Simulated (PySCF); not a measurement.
Isomers of C5H9NO. Computed with TDDFT CAM-B3LYP/def2-SVPD, vertical, gas phase, core orbitals frozen in the response in PySCF. Geometries: PBE0-D3(BJ)/def2-SVP; one conformer of each isolated species. Triplets are in the Tamm–Dancoff approximation.

**Question.** Rank by computed LUMO energy, lowest first.
A. `C1CNC(=O)CC1`
B. `CC/C=C/C(N)=O`
C. `C(CO/C=N/[H])(C)=C`
D. `CC(=O)N=C(C)C`
E. `CC(C)(C)N=C=O`

**Answer.** B (0.20 eV), D (0.36 eV), E (0.86 eV), A (1.02 eV), C (1.25 eV).

| SMILES | LUMO (eV) | S1 (eV) | α (au) | T1 (eV) | gap (eV) | f (S1) | S1 mainly |
| --- | --- | --- | --- | --- | --- | --- | --- |
| CC/C=C/C(N)=O | 0.20 | 4.96 | 76.4 | 3.88 | 9.07 | 0.000 | H→L (87%) |
| CC(=O)N=C(C)C | 0.36 | 4.70 | 73.1 | – | 8.96 | 0.005 | H→L (85%) |
| CC(C)(C)N=C=O | 0.86 | 6.45 | 70.9 | – | 10.24 | 0.001 | H→L (46%) |
| O=C1CCCCN1 | 1.02 | 5.62 | 68.3 | 5.17 | 9.63 | 0.001 | H→L+1 (25%) |
| [H]/N=C/OCC(=C)C | 1.25 | 6.47 | 74.7 | 4.30 | 9.96 | 0.001 | H-2→L+2 (84%) |

H and L stand for HOMO and LUMO; a dash means that no computed state gives the value.

- `CC/C=C/C(N)=O`: Löwdin shares by element: HOMO oxygen 67%, carbon 20% or more, nitrogen 6%; LUMO carbon 62% or more, oxygen 10% (atoms not listed hold the other 28%).
- `CC(=O)N=C(C)C`: Löwdin shares by element: HOMO oxygen 46%, nitrogen 26%, carbon 14% or more; LUMO carbon 39% or more, nitrogen 24%, oxygen 11% (atoms not listed hold the other 26%).
- `CC(C)(C)N=C=O`: Löwdin shares by element: HOMO nitrogen 38%, oxygen 27%, carbon 20% or more; LUMO carbon 52% or more (atoms not listed hold the other 48%).
- `O=C1CCCCN1`: Löwdin shares by element: HOMO oxygen 53%, nitrogen 18%, carbon 16% or more; LUMO carbon 42% or more (atoms not listed hold the other 57%).
- `[H]/N=C/OCC(=C)C`: Löwdin shares by element: HOMO carbon 80% or more (atoms not listed hold the other 20%); LUMO carbon 61% or more (atoms not listed hold the other 39%).

Run times: 5 timed runs behind this (TDDFT CAM-B3LYP/def2-SVPD; inputs of 16 atoms) needed 31 s to 4.7 min of wall time each (median 2.9 min), on one thread of Arm Neoverse V1 or Intel Xeon 6975P-C (where recorded). Some hosts were shared, so the times are rough.
